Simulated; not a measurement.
Species: Pt46+. Configuration: [Ar] 3d10 4s1 4p2 5s1 (not the ground configuration). All-electron calculation, Dirac Kohn-Sham, PBE, spin-unpolarised, spherical densities, point nucleus; open shells fill j = l - 1/2 first. Program: a radial shooting solver on a logarithmic mesh with Libxc functionals.

Radial electron density D(r) = 4 pi r^2 rho(r):

| r (bohr) | D(r) (e/bohr) |
|---|---|
| 0.0008291 | 7.614 |
| 0.001063 | 11.03 |
| 0.001373 | 16.01 |
| 0.001773 | 22.90 |
| 0.002272 | 31.83 |
| 0.002935 | 43.69 |
| 0.003791 | 58.21 |
| 0.004858 | 74.10 |
| 0.006275 | 90.64 |
| 0.008106 | 104.4 |
| 0.01047 | 111.9 |
| 0.01342 | 111.2 |
| 0.01733 | 104.3 |
| 0.02239 | 98.84 |
| 0.02869 | 104.2 |
| 0.03706 | 122.8 |
| 0.04788 | 140.1 |
| 0.06135 | 136.5 |
| 0.07925 | 114.7 |
| 0.1024 | 106.0 |
| 0.1312 | 119.6 |
| 0.1695 | 115.5 |
| 0.2189 | 73.24 |
| 0.2805 | 34.89 |
| 0.3624 | 17.17 |
| 0.4681 | 7.447 |
| 0.5998 | 3.898 |
| 0.7748 | 1.737 |
| 1.001 | 0.2371 |
| 1.283 | 0.007513 |

D(r) has 3 maxima, at r = 0.0116, 0.0523, 0.147 bohr, and minima at 0.0229, 0.0976 bohr, inside which lie 2.04, 11.13 electrons.

The calculation behind this took 0.14 s of wall time on one thread (processor not recorded).
